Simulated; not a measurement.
Reactions of `[CH3][AlH][SiH2]C`.

Computed with an electronic-structure code on PBE0-D4/def2-TZVP structures; ΔE is electronic, products minus reactants. CCSD(T)/CBS adds triple-zeta CCSD(T) − MP2 to the extrapolated MP2 energy (def2 sets, frozen cores). This one scheme is used for every species. Functionals use def2-TZVPP. For Ge, Se outer-core shells are correlated without core-valence functions, which leaves a few kJ/mol of doubt a bond. Scalar relativity is left out up to krypton. One conformer a species, not always the lowest.

| reaction | CCSD(T)/CBS(def2) (kJ/mol) |
| --- | --- |
| `[CH3][AlH][SiH2]C` + `C[SeH]` → `C[SiH2][Se]C` + `[CH3][AlH2]` | -67 |
| `[CH3][AlH][SiH2]C` + `CC` → `C[CH2][AlH][CH3]` + `C[SiH3]` | 13 |
| `[CH3][AlH][SiH2]C` + `BO[SiH3]` → `C[SiH2]BO[SiH3]` + `[CH3][AlH2]` | 27 |
| `[CH3][AlH][SiH2]C` + `N=C=O` → `[CH3][AlH][N]=C=O` + `C[SiH3]` | -159 |
| `[CH3][AlH][SiH2]C` + `[BH2][AlH][OH]` → `[BH2][AlH][O][SiH2]C` + `[CH3][AlH2]` | -115 |
| `[CH3][AlH][SiH2]C` + `N[SiH](O)O` → `C[SiH2]N[SiH](O)O` + `[CH3][AlH2]` | -60 |
| `[CH3][AlH][SiH2]C` + `NC[SiH3]` → `[CH3][AlH][NH]C[SiH3]` + `C[SiH3]` | ? |
| `[CH3][AlH][SiH2]C` + `[OH][GeH3]` → `C[SiH2][O][GeH3]` + `[CH3][AlH2]` | ? |
| `[CH3][AlH][SiH2]C` + `C#CO` → `C#C[O][AlH][CH3]` + `C[SiH3]` | ? |
| `[CH3][AlH][SiH2]C` + `[NH2][AlH2]` → `[CH3][AlH][NH][AlH2]` + `C[SiH3]` | -105 |

Question: Fill in the missing values. (Estimate.)

Answer: Computed: `[CH3][AlH][SiH2]C` + `NC[SiH3]` → `[CH3][AlH][NH]C[SiH3]` + `C[SiH3]`: -104.0 kJ/mol; `[CH3][AlH][SiH2]C` + `[OH][GeH3]` → `C[SiH2][O][GeH3]` + `[CH3][AlH2]`: -110.9 kJ/mol; `[CH3][AlH][SiH2]C` + `C#CO` → `C#C[O][AlH][CH3]` + `C[SiH3]`: -167.9 kJ/mol.

Largest T1 diagnostic: 0.018, for `N=C=O`.

Wall-clock times of runs on species here (4 to 15 atoms): PBE0-D4/def2-TZVPP single point (23 runs), 0.4 to 13 s each on 2 to 4 threads, plus one NVIDIA H100 GPU for one of the runs; PBE0-D4/def2-TZVP vibrational analysis (20 runs), 10 s to 3.7 min each on 2 to 4 threads. They ran on various AMD EPYC, Arm Neoverse and Intel Xeon processors (where recorded). Some hosts and some GPUs were shared, and the program was a development build.
